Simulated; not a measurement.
Reactions of `CC(C)C(C)(C)O`.

Gas-phase electronic energies from the program, PBE0-D4/def2-TZVP geometries. CCSD(T)/CBS adds triple-zeta CCSD(T) − MP2 to the extrapolated MP2 energy (def2 sets, frozen cores). This one scheme is used for every species, atoms too. For atomizations the MP2-based limit and the directly extrapolated one differ by several kJ/mol either way, and by 10 to 25 for some Ge, Se and Sn compounds, so smaller differences from it don't rank the levels. Functionals use def2-TZVPP. No spin–orbit coupling; open shells (•) take unrestricted orbitals. Spin–orbit coupling would lower the free atoms: a little for C, O. Bonds to Se are less sure, by a few kJ/mol each and by 10 to 20 or more in all where they break to atoms, as the def2 sets lack core-valence functions. Scalar relativity is left out up to krypton. One conformer a species, not always the lowest.

| reaction | PBE0-D4 (eV) | MP2/CBS(def2) (eV) | CCSD(T)/CBS(def2) (eV) |
| --- | --- | --- | --- |
| `CC(C)C(C)(C)O` → `CC(C)CC(C)O` | 0.06 | 0.11 | 0.09 |
| `CC(C)C(C)(C)O` → `CCCOCCC` | 0.56 | 0.75 | 0.66 |
| `CC(C)C(C)(C)O` + `FC(F)(F)[SeH]` → `C[Se]C(F)(F)F` + `CCC(C)(C)O` | -0.07 | -0.07 | -0.07 |
| `CC(C)C(C)(C)O` → 6 C• + 14 H• + O• | 86.94 | 87.45 | 86.54 |
| `CC(C)C(C)(C)O` + `C[O][Al]([OH])[OH]` → `C[O][Al]([OH])[O]C` + `CC(C)C(C)O` | 0.75 | 0.92 | 0.84 |
| `CC(C)C(C)(C)O` + `C[SiH](O)Cl` → `CO[SiH](C)Cl` + `CCC(C)(C)O` | 0.54 | 0.65 | 0.59 |
| `CC(C)C(C)(C)O` + H₂ → `CCC(C)(C)O` + CH₄ | -0.72 | -0.63 | -0.68 |
| `CC(C)C(C)(C)O` + H₂S → `CC(C)C(C)(C)S` + H₂O | -0.19 | -0.38 | -0.24 |
| `CC(C)C(C)(C)O` → `[CH2]` (triplet) + `CC(C)C(C)O` | 4.56 | 4.78 | 4.63 |
| `CC(C)C(C)(C)O` → `[CH2]` (triplet) + `CCC(C)(C)O` | 4.48 | 4.69 | 4.54 |

Largest T1 diagnostic: 0.012, for `C[O][Al]([OH])[OH]`.

Wall times of runs on species here (2 to 21 atoms): PBE0-D4/def2-TZVPP single point (17 runs), 0.05 to 12 s each on 2 to 4 threads, plus one NVIDIA H100 GPU for 6 of the runs; PBE0-D4/def2-TZVP vibrational analysis (11 runs), 0.15 s to 3.8 min each on 2 to 4 threads. They ran on various AMD EPYC and Arm Neoverse processors (where recorded). Some hosts and some GPUs were shared, and the program was a development build.
